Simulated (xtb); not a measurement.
HNaO, singlet, from a rough starting geometry (GFN-xTB shapes and energies of metal compounds can be far from the true ones).

xtb was given this input:
```
$ xtb mol.xyz --gfn 2 --opt vtight --json

# file mol.xyz
3

Na    -1.06164296    -0.69459363    -0.83845198
O      0.25384947    -0.03653131     0.24455747
H      0.76433795     0.73246585     0.65704573
```

Problem. What does this run give for the dipole moment, total energy at the end of the optimisation, HOMO-LUMO gap?

Solution. 
```json
{
 "dipole_moment": "5.10 D",
 "total_energy_at_the_end_of_the_optimisation": "-4.7807 Eh",
 "HOMO-LUMO gap": "1.14 eV"
}
```
